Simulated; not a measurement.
Start from `C[O][Ga]([SH])[O]C` and change one atom or group to get `C[O][Ga]([OH])[SH]`.

PBE0-D4/def2-TZVP geometries, multiplicity 1. Each molecule was computed in one conformer, which needn't be the lowest.

Scalar relativity is left out up to krypton.

```
                                          property  `C[O][Ga]([SH])[O]C`
size of the dipole moment (ωB97M-V/def2-TZVPP) / D                  0.46
                 HOMO energy (PBE/def2-TZVPP) / eV                 -6.27
  size of the dipole moment (B3LYP/def2-TZVPP) / D                  0.46
    size of the dipole moment (PBE/def2-TZVPP) / D                  0.43
             HOMO energy (ωB97M-V/def2-TZVPP) / eV                 -9.96
                 LUMO energy (PBE/def2-TZVPP) / eV                 -1.63
```

(1) Give the same properties after the change, and the shifts. (An estimate is asked.)

Answers

(1) Computed: 
```csv
property,`C[O][Ga]([OH])[SH]`,shift
size of the dipole moment (ωB97M-V/def2-TZVPP) / D,0.66,0.20
HOMO energy (PBE/def2-TZVPP) / eV,-6.39,-0.12
size of the dipole moment (B3LYP/def2-TZVPP) / D,0.68,0.22
size of the dipole moment (PBE/def2-TZVPP) / D,0.64,0.21
HOMO energy (ωB97M-V/def2-TZVPP) / eV,-10.03,-0.07
LUMO energy (PBE/def2-TZVPP) / eV,-1.69,-0.06
```

Dipoles are sizes alone; their direction can turn.

B3LYP here is the variant with VWN-RPA as its local correlation; programs differ in this.

Positive LUMOs are unbound, so they and the gaps depend on the basis.

Wall times of runs on species here (10 to 13 atoms): PBE0-D4/def2-TZVPP single point (2 runs), 2.7 to 6 s each on 2 threads, plus one NVIDIA H100 GPU for one of the runs; PBE0-D4/def2-TZVP relaxation (2 runs), 14 to 92 s each on one NVIDIA H100 GPU, with 2 threads. The processor was AMD EPYC 7R13. The hosts and some GPUs were shared, so the times are rough. The program was a development build.
